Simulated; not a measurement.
Problem. These are the eigenvalues of the occupied orbitals of an atom or ion with whole-number occupations (eV). Method: non-relativistic Kohn-Sham, LDA (Slater exchange, Perdew-Wang correlation), spin-unpolarised, spherical densities, point nucleus; computed with a radial shooting solver on a logarithmic mesh with Libxc functionals.

orbital  eigenvalue
1s        -130993.8
2s        -30148.13
2p        -29647.75
3s        -12882.87

Which element is it, and in what charge state? The configuration may be excited.

Solution. Z = 101, mendelevium, charge +89: Md89+ in [Ne] 3s2. The list shows which subshells hold electrons but not how many an open one holds; the 1s level, -4813.9 hartree, gives Z - s = 98.1 by -(Z - s)^2/2, which with screening narrows Z to a few neighbours, and the depths of the outer levels then fix element, charge and occupations together.

The run behind this needed 0.03 s of wall time on one thread (processor not recorded).
